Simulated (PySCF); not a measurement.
Isomers of C8H8O2, one conformer each; single-point electronic energies without zero-point terms and without any empirical dispersion term.

All values: PBE0/pcSseg-1 (PySCF, non-relativistic), each on one gas-phase PBE0-D3(BJ)/def2-SVP geometry that isn't relaxed in the solvent. The solvent is an IEF-PCM continuum (cavity from Bondi-type radii × 1.2). Specific hydrogen bonds and non-electrostatic terms are outside this model.

```
                           isomer  relative energy, gas (kJ/mol)  dipole (D)
 o-toluic acid, `Cc1ccccc1C(=O)O`                            0.0        1.51
p-anisaldehyde, `COc1ccc(C=O)cc1`                          125.5        4.08
```

Question: How do the relative energies look in chloroform (ε = 4.711)?

Answer: 
| isomer | relative energy, solvent (kJ/mol) | E(solvent) − E(gas) (kJ/mol) | dipole in solvent (D) |
| --- | --- | --- | --- |
| o-toluic acid, `Cc1ccccc1C(=O)O` | 0.0 | -19.9 | 1.91 |
| p-anisaldehyde, `COc1ccc(C=O)cc1` | 122.3 | -23.0 | 4.85 |

The order is unchanged. Conformers: `[CH3:1][c:2]1[cH:3][cH:4][cH:5][cH:6][c:7]1[C:8](=[O:9])[OH:10]` with C6–C7–C8–O9 180°, C7–C8–O10–H 180°; `[CH3:1][O:2][c:3]1[cH:4][cH:5][c:6]([CH:7]=[O:8])[cH:9][cH:10]1` with C1–O2–C3–C4 -1°, C5–C6–C7–O8 0°. p-anisaldehyde, `COc1ccc(C=O)cc1` gains most from the continuum, and it has the largest gas-phase dipole. The gains span 3.1 kJ/mol, the gas-phase energies 125.5 kJ/mol.

Run times: 4 timed runs behind this (PBE0/pcSseg-1 NMR shielding; inputs of 18 atoms) took 33 to 53 s of wall time each, on one thread (processor not recorded).
